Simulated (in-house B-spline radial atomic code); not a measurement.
# Response and correlation of the seaborgium ion Sg⁴⁶⁺

Closed shell [Kr] 4d10 4f14. Computed with an all-electron radial atomic-structure program (B-spline basis): Dirac-Hartree-Fock, relativistic RPA (time-dependent Dirac-Hartree-Fock) for the response and second-order many-body perturbation theory for correlation, no-pair Dirac-Coulomb Hamiltonian, finite nucleus.

The configuration is carried over from the isoelectronic series.

Command:
```bash
python run_mb.py task.json out
```
Settings (nuclear radius in fm, box in bohr, cutoff in hartree):
```
basis_form          2
Z                   106
core_configuration  [Kr] 4d10 4f14
rms_radius          5.96664
mass_number         269
speed_of_light      137.036
box_radius          2.068
lmax                7
intervals           55
virtual_cutoff      280900.0
```

Run time, properties included: 19 s on 1 thread of Intel(R) Xeon(R) Platinum 8259CL CPU @ 2.50GHz (shared host).

| multipole (bohr³, bohr⁵, bohr⁷) | uncoupled | coupled RPA |
| --- | --- | --- |
| dipole | 0.011683 | 0.011105 |
| quadrupole | 0.0014395 | ? |
| octupole | 0.00025402 | 0.000272 |

Q: What is the coupled quadrupole polarisability?

A: 0.0014892 atomic units, +3 % against the uncoupled value.

Q: Which subshells carry the dipole polarisability?

A: 4f7/2 42.4 %, 4f5/2 30.4 %, 4d5/2 11.2 %.

Q: What does the dipole shielding factor come to?

A: The dipole shielding factor is 0.567, against the exact N/Z = 60/106 = 0.566 of the non-relativistic theorem.

Dipole polarisability at imaginary frequency:

| u (Eh) | α(iu) (bohr³) |
| --- | --- |
| 0 | 0.01111 |
| 16.1 | 0.009997 |
| 48.3 | 0.005895 |
| 96.7 | 0.002717 |
| 161 | 0.001286 |
| 322 | 0.0004056 |
| 644 | 0.0001163 |
| 1610 | 2.048e-05 |

Q: What dispersion coefficients follow for two such ions (the dispersion part alone)?

A: C6 = (3/π)∫α(iu)²du = 0.004846 hartree·bohr⁶ and C8 = 0.003119 hartree·bohr⁸.

Lowest J = 1 odd-parity excitations:

```csv
energy (eV),oscillator strength,leading channel,weight
813.79,0.0943,4f5/2 → d3/2,0.848
824.06,0.697,4f7/2 → d5/2,0.844
848.05,0.0361,4f5/2 → d5/2,0.986
1012.5,0.451,4d3/2 → p1/2,0.996
1110.7,0.649,4d5/2 → p3/2,0.992
1184,0.0122,4f7/2 → g7/2,0.911
1198.3,1.15,4f7/2 → g9/2,0.664
1207.7,0.0199,4d3/2 → p3/2,0.981
```

Second-order correlation energy by the highest angular momentum of the excited pair (hartree): s -0.05085, p -0.3209, d -0.7082, f -1.177, g -1.149, h -0.4312, i -0.204, k -0.1028.

Q: What is the second-order correlation energy at the partial-wave limit?

A: The listed waves sum to -4.144 hartree; extrapolating the increments as (l + 1/2)⁻⁴ gives -4.354 hartree, -1.97 eV per electron.
